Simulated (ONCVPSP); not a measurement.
Pseudopotential generation for rhodium (Rh): ONCV, PBEsol, scalar-relativistic.

* Element: rhodium (Rh)
* Generator: ONCVPSP 4.0.1
* Type: optimised norm-conserving Vanderbilt (ONCV)
* Functional: PBEsol
* Relativity: scalar-relativistic
* Frozen core: [Kr]
* Valence charge: 9
* Reference configuration: 4d8 5s1
* Partial waves: 5s: rc 2.20 bohr, ncon 4, nbas 8, qcut 3.7 1/bohr, 1 projector; p scattering state at 0.21 Ha: rc 2.35 bohr, ncon 5, nbas 8, qcut 3.1 1/bohr, 3 projectors, debl 1.3 Ha; 4d: rc 1.60 bohr, ncon 4, nbas 8, qcut 11.4 1/bohr, 3 projectors, debl 0.9 Ha
* Local potential: polynomial inside 1.50 bohr (lpopt 2, dvloc0 6 Ha)
* Core correction: Teter function, fcfact 4, rcfact 1.2

All-electron outer shells of the reference configuration (PBEsol, scalar-relativistic, ld1.x):

```tsv
shell	level (eV)	outermost node (bohr)	outermost maximum (bohr)
4p	-50.38	0.47	0.94
4d	-5.95	0.46	1.15
5s	-4.33	1.19	2.63
```

Is a potential produced?

No. ONCVPSP 4.0.1 stopped with "ERROR pspot: first pseudo wave function has node, program will stop": the optimised pseudo-wave of the first projector has a node, so the radial equation cannot be inverted for a potential. It happened in the s channel.

Timing: the ONCVPSP run behind this lasted 0.49 s of wall time on one thread (processor not recorded).
